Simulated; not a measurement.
A set of 12 reactions (ligand exchange), with CCSD(T)/CBS values in kJ/mol:

```
                                                                              reaction      ΔE
        `F[Si]1([GeH3])CS1` + `N=C1O[SiH2]1` → `[GeH3]/[N]=C1\O[SiH2]1` + `F[SiH]1CS1`     9.3
         `F[SiH2]C(F)[SiH3]` + `O[SiH](F)[SeH]` → `F[SiH]([SeH])O[SiH3]` + `FC[SiH2]F`  -113.5
         `F[SiH](Cl)[O][GeH3]` + `[NH2][GeH3]` → `F[SiH](Cl)[NH][GeH3]` + `[OH][GeH3]`    52.2
                              `[GeH3]/[CH]=C1\CS1` + `NBS` → `NB[S][GeH3]` + `C=C1CS1`   -47.2
                   `OCB(F)[SiH2]Cl` + `N[Si](O)(O)F` → `O[Si](O)(F)N[SiH2]Cl` + `OCBF`   -97.3
                            `C#[C][In]([Cl])[Cl]` + HCl → `[Cl][In]([Cl])[Cl]` + `C#C`   -79.3
`[BH2][AlH][O][SiH3]` + `N=[C](O)[GaH2]` → `O/[C]([GaH2])=N/[SiH3]` + `[BH2][AlH][OH]`    44.1
                                   `[SiH3]B(Cl)Cl` + `N=CF` → `F/C=N/[SiH3]` + `ClBCl`   -62.6
                             `CC[NH][GaH2]` + `[OH][AlH2]` → `[AlH2][O][GaH2]` + `CCN`   -20.2
                                  `P[NH][ZnH]` + `O[SiH3]` → `[SiH3]OP` + `[NH2][ZnH]`    -0.9
                             `O[SiH](O)S[SiH](O)F` + H–F → `O[SiH](F)F` + `O[SiH](O)S`   -77.8
                               `OB/C=[N]/[GeH3]` + `N=C=S` → `S=C=[N][GeH3]` + `N=CBO`   -65.2
```

Computed with an electronic-structure code on PBE0-D4/def2-TZVP structures; ΔE is electronic, products minus reactants. CCSD(T)/CBS adds triple-zeta CCSD(T) − MP2 to the extrapolated MP2 energy (def2 sets, frozen cores). This one scheme is used for every species. Double bonds are as drawn, so ΔE can hold a change between cis and trans. Functionals use def2-TZVPP. B3LYP here is the variant with VWN-RPA as its local correlation; programs differ in this. def2 core potentials past Kr. For Ga, Ge, In, Se outer-core shells are correlated without core-valence functions, which leaves a few kJ/mol of doubt a bond. Scalar relativity is left out up to krypton. One conformer a species, not always the lowest.

Task: Give the mean, mean absolute and largest difference (level minus CCSD(T)/CBS, kJ/mol) for: PBE-D4, r2SCAN-D4, PBE0-D4, PBE, r2SCAN, PBE0, B3LYP, HF/def2-TZVPP, MP2/def2-TZVPP, SCS-MP2/def2-TZVPP, MP2/def2-QZVPP, SCS-MP2/def2-QZVPP, HF/CBS(def2), MP2/CBS(def2). (Best estimate.)

Result: Computed: 
```csv
level,mean,mean absolute,largest
PBE-D4,6.1,9.8,18.5
r2SCAN-D4,0.6,3.7,6.8
PBE0-D4,3.2,6.5,12.3
PBE,5.1,8.4,19.3
r2SCAN,0.3,4.0,6.6
PBE0,2.3,5.6,12.2
B3LYP,-1.9,6.0,-18.7
HF/def2-TZVPP,-11.1,18.0,-39.1
MP2/def2-TZVPP,-1.9,4.4,-10.1
SCS-MP2/def2-TZVPP,-3.5,6.4,-13.0
MP2/def2-QZVPP,-2.1,3.7,-9.7
SCS-MP2/def2-QZVPP,-3.7,5.7,-11.3
HF/CBS(def2),-11.9,19.4,-42.0
MP2/CBS(def2),-1.8,3.4,-9.0
```

The largest T1 diagnostic in the set is 0.019, for `N=C=S` (customary mark 0.02).

CCSD(T)/CBS is a level of theory with its own doubt, and the functionals carry their triple-zeta basis error, so these figures describe this set and don't rank the functionals.

Wall-clock times of runs on species here (2 to 12 atoms): PBE-D4/def2-TZVPP single point (48 runs), 0.2 to 6.5 s each on 2 to 4 threads, plus one NVIDIA H100 GPU for 2 of the runs; PBE0-D4/def2-TZVPP single point (48 runs), 0.15 to 13 s each on 2 to 4 threads, plus one NVIDIA H100 GPU for 2 of the runs; MP2/def2-QZVPP single point (36 runs), 4.3 to 59 s each on 2 to 4 threads, plus one NVIDIA H100 GPU for 2 of the runs; CCSD(T)/def2-QZVPP single point (10 runs), 0.75 s to 5.7 min each on 2 to 4 threads, plus one NVIDIA H100 GPU for 4 of the runs; CCSD(T)/def2-TZVPP single point (46 runs), 0.25 s to 6.2 min each on 2 to 4 threads, plus one NVIDIA H100 GPU for 4 of the runs; PBE0-D4/def2-TZVP vibrational analysis (40 runs), 1.2 s to 5.7 min each on 2 to 4 threads. They ran on various AMD EPYC, Arm Neoverse and Intel Xeon processors (where recorded). Some hosts and some GPUs were shared with other jobs. The program was a development build.
